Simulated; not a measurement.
Input (RI-MP2/aug-cc-pVTZ): A basis named .json is the Basis Set Exchange file of that set.

Input:
```yaml
crystal:
  periodic: [false, false, false]
  atoms:
    - {symbol: N, position_ang: [-1.09895445, 0.24210559, 0.04933160]}
    - {symbol: C, position_ang: [0.18292093, 0.38685930, -0.06554635]}
    - {symbol: O, position_ang: [1.06504916, -0.54321309, -0.00639096]}
    - {symbol: H, position_ang: [-1.55012573, -0.65357977, 0.20314888]}
    - {symbol: H, position_ang: [-1.70318167, 1.05336799, -0.01456906]}
    - {symbol: H, position_ang: [0.59089722, 1.37957484, -0.22917117]}
    - {symbol: H, position_ang: [0.73717246, -1.44955323, 0.13967593]}
basis:
  gaussian:
    orbitals: aug-cc-pVTZ
    fitting: {mean_field: def2-universal-jkfit, correlation: aug-cc-pVTZ-RIFIT.json}
total_charge: 1
magnetization: {spin_polarized: true, initial_magnetization: 2}
correlation: {method: mp2, electrons: outside_noble_gas}
```

End of the output:

```
WARN dft: RAYON_NUM_THREADS=1 ignored (pool sized by the plan → 1); use --threads N
Functional definition: HF
integrals: 0.19 GiB planned
301 factors; integrals over basis functions are off by at most 9.3e-1 eV
502 factors; integrals over basis functions are off by at most 6.2e-1 eV
mean field: 0.58 GiB planned
mean field evaluation 1: about -4598.1640 eV, gradient 3.4e1 eV
mean field evaluation 2: about -4601.6872 eV, gradient 1.7e1 eV
mean field evaluation 4: about -4602.6954 eV, gradient 1.4e0 eV
mean field evaluation 8: about -4602.7533 eV, gradient 1.3e-1 eV
mean field -4602.75386447 eV, -169.1480846608 hartree, gradient 1.3e-6 eV, S^2 2.026734; 0 other end points of the search recorded, 0 dependent functions left out
3 core orbitals not correlated
reference -4602.75386447 eV, -169.1480846608 hartree; 10, 8 occupied and 217, 219 virtual orbitals, 502 factors
second order -15.20013745 eV of doubles, -0.00000000 eV of singles
Total energy: -4617.95400192 eV, -169.7066794089 hartree
```
